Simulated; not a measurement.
`BN(C)[SiH2][SiH3]` + `CBS` → `CBS[SiH3]` + `BN(C)[SiH3]` at 500 K and 1 bar (cleavage of the Si–Si bond).

Isolated molecules relaxed with PBE0-D4/def2-TZVP; ΔE leaves out vibrations. CBS: MP2 limit from def2 TZ/QZ plus the TZ coupled-cluster correction, frozen cores. Each species was taken in one conformer, which may not be the lowest.

```
            species  CCSD(T)/CBS energy (Eh)  H − E (kJ/mol)  S (J/(mol·K))
`BN(C)[SiH2][SiH3]`               -701.75815           345.1          462.9
              `CBS`               -463.66090           187.2          329.8
        `CBS[SiH3]`               -753.96029           247.4          413.0
      `BN(C)[SiH3]`               -411.47782           284.7          385.1
```

H − E and S are ideal-gas, rigid-rotor, harmonic terms from PBE0-D4/def2-TZVP, for one conformer and one mirror image of each species. 1 Eh = 2625.50 kJ/mol, R = 8.31446 J/(mol·K).

By hand: ΔE, ΔH, ΔS and ΔG.

ΔE = (-753.96029) + (-411.47782) − (-701.75815) − (-463.66090) = -0.01906 Eh = -50.0 kJ/mol. Δ(H − E) = 247.4 + 284.7 − 345.1 − 187.2 = -0.2, so ΔH = -50.2 kJ/mol. ΔS = 413.0 + 385.1 − 462.9 − 329.8 = 5.4 J/(mol·K). ΔG = -50.2 − 500 × (5.4)/1000 = -52.9 kJ/mol.

By hand: the equilibrium constant, and the temperature at which ΔG would vanish if ΔH and ΔS stayed fixed.

log₁₀ K = −ΔG/(RT ln 10) = 5.5. ΔH and −TΔS have one sign here, so there is no such temperature.

The number of gas molecules stays the same, so ΔS is small and ΔH decides. A doubt of 5 kJ/mol in ΔE shifts log₁₀ K by 0.5 here. Other conformers and mirror images would add mixing entropy, several J/(mol·K) or more a flexible species. Modes under 60 cm⁻¹, often nearly free rotors, make the harmonic entropy too high. These are equilibria of isolated gas molecules and say nothing of rates. Largest T1 diagnostic: 0.013 (customary marks: 0.02 for closed shells, 0.045 for open ones).

ΔS is within the doubt of such terms, so its sign, and with it that verdict, could turn.

Wall times of runs on species here (8 to 15 atoms): PBE0-D4/def2-TZVP relaxation (4 runs), 16 to 52 s each; PBE0-D4/def2-TZVP vibrational analysis (4 runs), 62 s to 4.5 min each. They ran on 2 to 4 threads of Arm Neoverse V1 (where recorded). Some hosts were shared, and the program was a development build.
